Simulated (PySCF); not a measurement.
An excited-state job on `CC[C@@H]([SiH3])B(F)F`.

Computed with TDDFT wB97X-D/def2-SVPD, vertical, gas phase, core orbitals frozen in the response (PySCF 2.14.0, density-fitted response routines). Geometry: GFN2-xTB. The input is one job of a driver script: a line of settings, then coordinates in Å.

Command:
```bash
OMP_NUM_THREADS=1 python probes_run.py task.json out
```

Input:
```
{"job": {"kind": "uv", "xc": "wB97X-D", "basis": "def2-SVPD", "nstates": 8, "ntriplets": 3}, "charge": 0, "multiplicity": 1}
C      2.101221    -0.118194     0.412227
C      0.715795    -0.728224     0.226368
C     -0.272038     0.280249    -0.375817
Si    -1.932835    -0.593183    -0.812248
B     -0.613031     1.482209     0.549397
F     -0.613162     1.418326     1.871612
F     -1.034289     2.649765     0.084658
H      2.050102     0.743201     1.075071
H      2.782956    -0.846414     0.845812
H      2.507132     0.208359    -0.543426
H      0.340666    -1.063558     1.195125
H      0.796466    -1.604118    -0.422469
H      0.128557     0.645686    -1.326257
H     -2.538021    -1.150805     0.397894
H     -2.845080     0.355828    -1.447731
H     -1.582039    -1.670182    -1.741625
```

Q: Estimate the output.

A: 
```
coarse grid: 13720 points
cycle   1  E = -633.2996848537  dE =  6.356e-01  |g| = 6.347e-01  |ddm| = 5.308e+00
cycle   2  E = -633.3114653940  dE = -1.178e-02  |g| = 6.676e-01  |ddm| = 1.370e+00
cycle   3  E = -633.3791931132  dE = -6.773e-02  |g| = 4.718e-02  |ddm| = 5.304e-01
cycle   4  E = -633.3796665432  dE = -4.734e-04  |g| = 2.267e-02  |ddm| = 1.259e-01
cycle   5  E = -633.3797966619  dE = -1.301e-04  |g| = 4.888e-03  |ddm| = 4.588e-02
cycle   6  E = -633.3798033618  dE = -6.700e-06  |g| = 8.257e-04  |ddm| = 1.173e-02
final grid: 128320 points
cycle   7  E = -633.4639084079  dE = -1.176e-04  |g| = 5.808e-03  |ddm| = 1.719e-01
cycle   8  E = -633.4639111932  dE = -2.785e-06  |g| = 5.591e-03  |ddm| = 2.829e-02
cycle   9  E = -633.4639169679  dE = -5.775e-06  |g| = 5.686e-04  |ddm| = 5.440e-03
cycle  10  E = -633.4639170483  dE = -8.046e-08  |g| = 3.035e-04  |ddm| = 2.787e-03
cycle  11  E = -633.4639170688  dE = -2.053e-08  |g| = 6.011e-05  |ddm| = 7.183e-04
cycle  12  E = -633.4639170699  dE = -1.039e-09  |g| = 1.392e-05  |ddm| = 1.398e-04
cycle  13  E = -633.4639170700  dE = -8.913e-11  |g| = 3.908e-06  |ddm| = 5.792e-05
converged SCF energy = -633.4639170700

Static polarisability (au): isotropic 76.566, principal 67.744 75.586 86.368

Singlet excitations
state   eV       nm        f      main configurations
  1   7.6907    161.2   0.11074   H->L 0.83, H->L+2 0.09
  2   8.1571    152.0   0.10075   H->L+1 0.88
  3   8.4495    146.7   0.00663   H-1->L 0.79
  4   8.7864    141.1   0.00894   H-2->L 0.55, H->L+5 0.20
  5   8.8316    140.4   0.03596   H-1->L+1 0.20, H-2->L 0.17, H->L+5 0.13
  6   8.8830    139.6   0.00162   H-1->L+1 0.35, H->L+5 0.17
  7   8.9449    138.6   0.04238   H-2->L+1 0.27, H->L+2 0.26
  8   9.0563    136.9   0.08169   H->L+5 0.34, H->L+3 0.15, H->L+2 0.15

Triplet excitations (Tamm-Dancoff, eV): 6.9329 7.6954 7.9871
```

The SCF starts on a coarse grid where the log names one; the energy can jump when the final grid takes over, and dE then counts from the start density on the new grid. H and L stand for HOMO and LUMO; the number after each pair is its weight.

Q: How does the lowest singlet excitation compare with the HOMO–LUMO gap?

A: HOMO -10.52 eV and LUMO 1.72 eV give a gap of 12.24 eV; S1 at 7.69 eV lies 4.55 eV below it.

Q: Give S1 in cm⁻¹ and kJ/mol.

A: 7.6907 eV × 8065.54 = 62030 cm⁻¹; × 96.485 = 742.0 kJ/mol.

In short: HOMO -10.52 eV, LUMO 1.72 eV; lowest singlet 7.69 eV; lowest triplet 6.93 eV (Tamm–Dancoff); mean polarisability 76.6 au.

On one thread of an Arm Neoverse N1, shared host, this took 93 s of wall time (grids of density and orbitals included) and 0.91 GiB of memory at its peak.

One conformer stands for the species.
Labels such as C1 count atoms from 1, the log's own numbers from 0.

The pairwise dispersion term of wB97X-D wasn't added to the energies; at a given geometry it leaves orbitals and properties as they are.
